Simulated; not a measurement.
Results of a calculation; reference values are marked as such.
Species: Db I. Configuration: [Rn] 5f14 6d3 7s2.

Level of theory: scalar-relativistic Kohn-Sham, PBE, spin-polarised, spherical densities, point nucleus; open shells are filled with parallel spins first (spin-orbit coupling, left out, can overturn this in heavy ions) (a radial shooting solver on a logarithmic mesh with Libxc functionals).

Energy parts (hartree):
| part | energy |
|---|---|
| total | -39519.6639 |
| kinetic | 50229.1509 |
| electron-nucleus | -103500.7367 |
| Hartree | 14356.2521 |
| exchange-correlation | -604.3302 |

Orbitals (lengths in bohr, moments of r in powers of bohr):
orbital	occ.	eigenvalue (hartree)	<r^4>	<r>	<1/r>
1s up	1	-5967.233	9.180e-08	0.01100	162.0
1s down	1	-5967.234	9.180e-08	0.01100	162.0
2s up	1	-1177.698	0.00001169	0.04617	38.15
2s down	1	-1177.696	0.00001169	0.04617	38.15
2p up	3	-918.6797	0.00001276	0.04521	28.72
2p down	3	-918.6781	0.00001276	0.04521	28.72
3s up	1	-309.4332	0.0004134	0.1199	13.77
3s down	1	-309.4329	0.0004134	0.1199	13.77
3p up	3	-239.6982	0.0005657	0.1279	11.20
3p down	3	-239.6979	0.0005657	0.1279	11.20
3d up	5	-192.2785	0.0004479	0.1173	10.19
3d down	5	-192.2775	0.0004479	0.1173	10.19
4s up	1	-84.84968	0.007868	0.2566	6.024
4s down	1	-84.84847	0.007868	0.2566	6.024
4p up	3	-62.26273	0.01204	0.2835	5.038
4p down	3	-62.26164	0.01204	0.2835	5.038
4d up	5	-44.18854	0.01469	0.2927	4.531
4d down	5	-44.18721	0.01469	0.2927	4.531
4f up	7	-26.51457	0.01414	0.2806	4.186
4f down	7	-26.51338	0.01414	0.2806	4.186
5s up	1	-20.33700	0.1216	0.5143	2.815
5s down	1	-20.33403	0.1216	0.5143	2.815
5p up	3	-12.99692	0.2153	0.5895	2.345
5p down	3	-12.99457	0.2153	0.5895	2.345
5d up	5	-6.64826	0.3976	0.6748	1.982
5d down	5	-6.64608	0.3967	0.6746	1.982
5f up	7	-0.85620	1.864	0.9026	1.461
5f down	7	-0.84653	1.777	0.8964	1.468
6s up	1	-3.09972	2.706	1.109	1.210
6s down	1	-3.08168	2.656	1.105	1.215
6p up	3	-1.36413	7.794	1.420	0.9140
6p down	3	-1.32511	7.555	1.409	0.9223
6d up	3	-0.12613	123.4	2.522	0.5173
6d down	0	-0.07103	190.8	2.674	0.5008
7s up	1	-0.25404	180.6	3.073	0.4089
7s down	1	-0.20281	221.2	3.193	0.3942
7p up	0	-0.05156	1624	5.090	0.2463

The highest occupied level is 6d up at -3.432 eV. Summed over all electrons, <r^2> = 86.64 bohr^2, which gives a Langevin (diamagnetic) susceptibility term of -68.6 x 10^-6 cm^3/mol. For comparison, the ionisation energy in NIST's Atomic Spectra Database is 6.8 eV (theoretical). In exact Kohn-Sham theory the highest level is minus the ionisation energy, but local and semilocal functionals leave it too shallow, through self-interaction and a potential that decays too fast; potentials with the right tail come closer. The density falls to 0.001 e/bohr^3 at r = 4.88 bohr. Spin moment in Bohr magnetons: 3.

The run behind this took 0.61 s of wall time on one thread of Arm Neoverse N1. The host was shared with other jobs.
